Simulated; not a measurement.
The numbers below are computed, except where a source is named.
Pu40+, configuration [Kr] 4d10 4f8 (the NIST ground configuration). Code: a radial shooting solver on a logarithmic mesh with Libxc functionals. Model: Dirac Kohn-Sham, LDA (Slater exchange, Perdew-Wang correlation), spin-unpolarised, spherical densities, point nucleus; open shells fill j = l - 1/2 first.

Unscreened Slater integrals over Kohn-Sham orbitals (eV). Large and small components are both included.

\begin{tabular}{lr}
integral & value \\ \hline
F0(4f7/2,4f7/2) & 79.933 \\
F2(4f7/2,4f7/2) & 42.500 \\
F4(4f7/2,4f7/2) & 27.774 \\
F6(4f7/2,4f7/2) & 20.333 \\
F0(4f7/2,4f5/2) & 80.446 \\
F2(4f7/2,4f5/2) & 42.688 \\
F4(4f7/2,4f5/2) & 27.877 \\
G2(4f7/2,4f5/2) & 42.214 \\
G4(4f7/2,4f5/2) & 27.582 \\
G6(4f7/2,4f5/2) & 20.191 \\
F0(4f7/2,4d5/2) & 76.286 \\
F2(4f7/2,4d5/2) & 37.980 \\
F4(4f7/2,4d5/2) & 24.643 \\
G1(4f7/2,4d5/2) & 39.121 \\
G3(4f7/2,4d5/2) & 26.903 \\
G5(4f7/2,4d5/2) & 19.738 \\
F0(4f7/2,4d3/2) & 77.449 \\
F2(4f7/2,4d3/2) & 38.772 \\
G3(4f7/2,4d3/2) & 27.740 \\
G5(4f7/2,4d3/2) & 20.282 \\
F0(4f5/2,4f5/2) & 80.972 \\
F2(4f5/2,4f5/2) & 42.896 \\
F4(4f5/2,4f5/2) & 27.996 \\
F0(4f5/2,4d5/2) & 76.720 \\
F2(4f5/2,4d5/2) & 37.971 \\
F4(4f5/2,4d5/2) & 24.563 \\
G1(4f5/2,4d5/2) & 38.665 \\
G3(4f5/2,4d5/2) & 26.603 \\
G5(4f5/2,4d5/2) & 19.520 \\
F0(4f5/2,4d3/2) & 77.906 \\
F2(4f5/2,4d3/2) & 38.790 \\
G1(4f5/2,4d3/2) & 40.694 \\
G3(4f5/2,4d3/2) & 27.779 \\
F0(4d5/2,4d5/2) & 74.335 \\
F2(4d5/2,4d5/2) & 37.846 \\
F4(4d5/2,4d5/2) & 25.690 \\
F0(4d5/2,4d3/2) & 75.354 \\
F2(4d5/2,4d3/2) & 38.238 \\
G2(4d5/2,4d3/2) & 37.920 \\
G4(4d5/2,4d3/2) & 25.752 \\
F0(4d3/2,4d3/2) & 76.436 \\
F2(4d3/2,4d3/2) & 38.738 \\
\end{tabular}

Timing: the run behind this took 0.12 s of wall time on one thread (processor not recorded).
